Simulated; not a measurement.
`O[SiH](O)[SiH](Cl)Cl` + `CO[SiH2][SiH3]` → `O[SiH](O)[SiH2][SiH3]` + `CO[SiH](Cl)Cl`  (redistribution)

Gas-phase electronic energies from the program, PBE0-D4/def2-TZVP geometries. CCSD(T)/CBS adds triple-zeta CCSD(T) − MP2 to the extrapolated MP2 energy (def2 sets, frozen cores). Functionals use def2-TZVPP. B3LYP here is the variant with VWN-RPA as its local correlation; programs differ in this. One conformer a species, not always the lowest.

```tsv
level	ΔE (kJ/mol)
ωB97X-V	-41.0
PBE0	-41.8
B3LYP	-37.3
HF/def2-TZVPP	-36.6
CCSD/def2-TZVPP	-43.0
CCSD(T)/def2-TZVPP	-44.2
SCS-MP2/def2-QZVPP	-40.5
MP2/CBS(def2)	-43.0
```

What does CCSD(T)/CBS give? (Best estimate.)

Computed: -42.6 kJ/mol. The listed levels differ from it by 1.6, 0.8, 5.3, 6.0, -0.4, -1.6, 2.1, -0.4 kJ/mol.

Largest T1 diagnostic among the species: 0.013.

In def2-TZVPP, CCSD(T) changes the Hartree–Fock value by −7.6 kJ/mol (the triples alone add −1.2 kJ/mol) and MP2 changes it by −8.0 kJ/mol.

CCSD(T)/CBS has its own doubt, a few kJ/mol and more with outer-core shells, so smaller differences from it don't rank the levels.

Wall-clock times of runs on species here: PBE0-D4/def2-TZVP vibrational analysis (2 runs), 2.3 to 2.9 min each. They ran on 4 threads of Arm Neoverse V1 (where recorded). Some shared hosts; development build.
